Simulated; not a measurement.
Reaction (formal exchange of groups at the Si–Ga bond): `C=N[SiH](O)[GaH2]` + `F/C=C(\F)Br` → `C=N[SiH](O)Br` + `F/C=[C](/F)[GaH2]`

Calculated with an electronic-structure code (gas phase, PBE0-D4/def2-TZVP geometries, no zero-point term in ΔE). CBS: MP2 limit from def2 TZ/QZ plus the TZ coupled-cluster correction, frozen cores. Double bonds are as drawn, so ΔE can hold a change between cis and trans. Functionals use def2-TZVPP. B3LYP here is the variant with VWN-RPA as its local correlation; programs differ in this. For Br, Ga outer-core shells are correlated without core-valence functions, which leaves a few kJ/mol of doubt a bond. Scalar relativity is left out up to krypton. One conformer a species, not always the lowest.

Q: Is it downhill or uphill in electronic energy at CCSD(T)/CBS, and by how much? (Best estimate.)

A: the program gave: Downhill: ΔE = -179.8 kJ/mol.

Q: What do these levels give: B3LYP-D4, B2PLYP, r2SCAN, B3LYP, HF/def2-TZVPP, HF/CBS(def2)? (Best estimate.)

A: Computed: B3LYP-D4 -169.0, B2PLYP -176.1, r2SCAN -173.1, B3LYP -169.7, HF/def2-TZVPP -196.6, HF/CBS(def2) -196.3 kJ/mol.

Largest T1 diagnostic among the species: 0.014.

From PBE to PBE0 (25 % exact exchange), in def2-TZVPP and without D4, ΔE moves by −10.3 kJ/mol. In def2-TZVPP, CCSD(T) changes the Hartree–Fock value by +22.2 kJ/mol (the triples alone add +2.6 kJ/mol) and MP2 changes it by +14.0 kJ/mol.

Wall times of runs on species here (6 to 11 atoms): PBE0-D4/def2-TZVPP single point (4 runs), 2.8 to 6.5 s each on 2 to 4 threads; CCSD(T)/def2-TZVPP single point (4 runs), 12 s to 4.1 min each on 2 to 4 threads, plus one NVIDIA H100 GPU for one of the runs. They ran on AMD EPYC 7R13 or Arm Neoverse V1 (where recorded). Some hosts and some GPUs were shared, so the times are rough. The program was a development build.
